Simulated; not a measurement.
Values are calculated unless marked as measured or tabulated.
Effect of the nuclear size on neutral californium, [Rn] 5f10 7s2. Level of theory: Dirac Kohn-Sham, PBE, spin-unpolarised, spherical densities, finite nucleus; open shells fill j = l - 1/2 first; Fermi nuclear charge, rms radius 5.84 fm (a radial shooting solver on a logarithmic mesh with Libxc functionals). The rms radius is varied about that value; shifts are against it.

rms radius (fm),total energy shift (eV),density at nucleus (e/bohr^3),1s1/2 shift (meV),2s1/2 shift (meV),6s1/2 shift (meV),6p1/2 shift (meV),7s1/2 shift (meV),5f7/2 shift (meV),7p1/2 (empty) shift (meV)
4.6923,-239,1.187e+07,-90500,-16300,-53.3,0.332,-2.28,7.69,1.64
5.2767,-120,1.099e+07,-45400,-8190,-26.8,0.161,-1.14,3.86,0.823
5.8435,0,1.028e+07,0.000,0.000,0.000,0.000,0.000,0.000,0.000
6.0656,48.1,1.003e+07,18200,3280,10.7,-0.061,0.459,-1.55,-0.330
6.8778,229,9.228e+06,86900,15600,51.1,-0.275,2.18,-7.38,-1.57

Slopes of the eigenvalues against <r^2> in GHz/fm^2, as finite differences over the two radii next to the reference (eigenvalue slopes, not the field-shift constants of lines): 1s1/2 1720000, 2s1/2 310000, 6s1/2 1010, 6p1/2 -5.99, 7s1/2 43.3, 5f7/2 -146, 7p1/2 (empty) -31.2.

Timing: 5 timed runs behind this took 0.21 s of wall time each, on one thread (processor not recorded).
